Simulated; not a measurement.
## Which is lower?

Two relaxed structures of C₂H₄BF, singlet (PBE0-D4/def2-TZVP; forces vanish, vibrations not checked).

A:

```xyz
8
angstrom
C -0.1846 0.5747 0.0133
C -0.5199 -0.8300 0.6662
B 0.6367 -0.6561 -0.2893
F 1.6443 -1.1945 -0.9302
H -0.3571 -0.9140 1.7372
H -0.9077 0.9581 -0.7013
H 0.1818 1.3437 0.6878
H -1.4467 -1.2996 0.3483
```

B:

C1  (-0.357, 0.947, 0.124)
C2  (-0.165, -0.545, 0.139)
B3  (0.872, -1.288, -0.387)
F4  (1.822, -2.009, -0.867)
H5  (0.461, 1.460, -0.385)
H6  (-1.283, 1.223, -0.390)
H7  (-0.414, 1.351, 1.139)
H8  (-0.937, -1.139, 0.627)
(Å)

Basis: def2-TZVPP; cores frozen in the correlated methods. B3LYP uses VWN-RPA correlation.

**Question.** Which structure is lower at CCSD(T), and by how much? (To be estimated.)

**Answer.** By the calculation: A, by 38.5 kJ/mol (electronic energy, against the other). By their contacts, A is C₂H₄BF ([F][B]1[CH2][CH2]1) and B is C₂H₄BF ([CH3][CH][B][F]).

All methods give the same order:

```tsv
method	E(B) − E(A) (kJ/mol)
PBE-D4	42.9
r2SCAN-D4	45.2
PBE0-D4	48.6
B3LYP-D4	33.6
wB97M-V	43.3
HF	35.1
MP2	42.4
CCSD	39.4
CCSD(T)	38.5
```

The T1 diagnostic stays at or below 0.013.

Labels in which every atom is bracketed show which atoms are joined, not bond orders.

For scale, one of the runs: CCSD(T)/def2-TZVPP, 180 basis functions, launched by `dft run in.yaml --threads 2 --pin off --events-out ev --progress --plain --max-ram 4352MiB`. The run took 33 s on 2 CPU threads of an Arm Neoverse V2 (shared host), with 1.8 GiB of host memory at its peak.
